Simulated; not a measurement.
`OC(O)[O][GeH3]` + `O=CO` → `O=C[O][GeH3]` + `OC(O)O`  (ligand exchange at a Ge–O bond)

Program: an electronic-structure code. Geometries: PBE0-D4/def2-TZVP. ΔE: electronic, gas phase. CCSD(T)/CBS adds triple-zeta CCSD(T) − MP2 to the extrapolated MP2 energy (def2 sets, frozen cores). This one scheme is used for every species. DFT in def2-TZVPP. B3LYP here is the variant with VWN-RPA as its local correlation; programs differ in this. For Ge outer-core shells are correlated without core-valence functions, which leaves a few kJ/mol of doubt a bond. Scalar relativity is left out up to krypton. Each species was taken in one conformer, which may not be the lowest.

Q: Is it downhill or uphill in electronic energy at CCSD(T)/CBS, and by how much? (An estimate is asked.)

A: The calculation gave: Downhill: ΔE = -7.0 kJ/mol.

Q: What do these levels give: PBE-D4, ωB97M-V, B3LYP, SCS-MP2/def2-TZVPP, CCSD(T)/def2-TZVPP, HF/def2-QZVPP? (Best estimate.)

A: The calculation gave: PBE-D4 -6.4, ωB97M-V -6.1, B3LYP -7.4, SCS-MP2/def2-TZVPP -5.6, CCSD(T)/def2-TZVPP -6.1, HF/def2-QZVPP -7.0 kJ/mol.

Largest T1 diagnostic among the species: 0.016.

Wall times of runs on species here (5 to 11 atoms): PBE-D4/def2-TZVPP single point (4 runs), 1.4 to 3.1 s each on 2 to 4 threads; CCSD(T)/def2-QZVPP single point, 8 min on 2 threads. They ran on various AMD EPYC, Arm Neoverse and Intel Xeon processors. The hosts were shared, so the times are rough. The program was a development build.
